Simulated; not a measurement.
Md XXIX, 73 electrons, occupied as [Xe] 4f14 5d4 6s1 (not the ground configuration).

All-electron calculation, Dirac Kohn-Sham, PBE, spin-unpolarised, spherical densities, finite nucleus; open shells are shared between the two j in proportion to 2j + 1; Fermi nuclear charge, rms radius 5.89 fm (estimated from 0.836 A^(1/3) + 0.57 fm). Program: a radial shooting solver on a logarithmic mesh with Libxc functionals.

Energy parts (eV):
total: -965686.39
kinetic: 1254590.53
electron-nucleus: -2500802.03
Hartree: 295186.69
exchange-correlation: -14661.59

Orbitals (lengths in bohr, moments of r in powers of bohr; <r^-3> diverges for s and p1/2; r(90%) holds 90 % of the orbital's charge):
| orbital | occ. | eigenvalue (eV) | <r^2> | <r^-3> | <1/r> | r(90%) |
|---|---|---|---|---|---|---|
| 1s1/2 | 2 | -146559.5 | 0.0001990 | - | 146.4 | 0.0221 |
| 2s1/2 | 2 | -29036.90 | 0.002882 | - | 37.89 | 0.0777 |
| 2p1/2 | 2 | -28163.87 | 0.001934 | - | 37.99 | 0.0665 |
| 2p3/2 | 4 | -22005.48 | 0.003088 | 49890 | 25.42 | 0.0819 |
| 3s1/2 | 2 | -8121.184 | 0.01872 | - | 13.62 | 0.189 |
| 3p1/2 | 2 | -7711.866 | 0.01660 | - | 13.56 | 0.181 |
| 3p3/2 | 4 | -6256.073 | 0.02259 | 12930 | 10.22 | 0.209 |
| 3d3/2 | 4 | -5613.119 | 0.01674 | 2323 | 10.12 | 0.186 |
| 3d5/2 | 6 | -5335.399 | 0.01830 | 1682 | 9.519 | 0.193 |
| 4s1/2 | 2 | -2730.980 | 0.08453 | - | 5.872 | 0.391 |
| 4p1/2 | 2 | -2538.986 | 0.08307 | - | 5.772 | 0.391 |
| 4p3/2 | 4 | -2137.209 | 0.1078 | 3644 | 4.630 | 0.444 |
| 4d3/2 | 4 | -1834.595 | 0.1041 | 630.0 | 4.464 | 0.444 |
| 4d5/2 | 6 | -1763.070 | 0.1114 | 442.9 | 4.253 | 0.459 |
| 4f5/2 | 6 | -1365.887 | 0.09841 | 116.7 | 4.030 | 0.446 |
| 4f7/2 | 8 | -1345.563 | 0.1016 | 107.9 | 3.952 | 0.452 |
| 5s1/2 | 2 | -1172.773 | 0.3179 | - | 2.798 | 0.747 |
| 5p1/2 | 2 | -1089.423 | 0.3309 | - | 2.709 | 0.765 |
| 5p3/2 | 4 | -968.3604 | 0.4096 | 1129 | 2.303 | 0.848 |
| 5d3/2 | 1.6 | -840.4298 | 0.4466 | 185.3 | 2.158 | 0.893 |
| 5d5/2 | 2.4 | -819.5177 | 0.4699 | 131.3 | 2.085 | 0.915 |
| 6s1/2 | 1 | -645.6581 | 0.9395 | - | 1.577 | 1.27 |

The highest occupied level is 6s1/2 at -645.66 eV. The density falls to 0.001 e/bohr^3 at r = 1.69 bohr. The electron density at the nucleus is 1.329e+07 e/bohr^3. Summed over all electrons, <r^2> = 9.332 bohr^2, which gives a Langevin (diamagnetic) susceptibility term of -7.39 x 10^-6 cm^3/mol.

Time and hardware: the calculation behind this took 0.14 s (wall time) on one thread (processor not recorded).
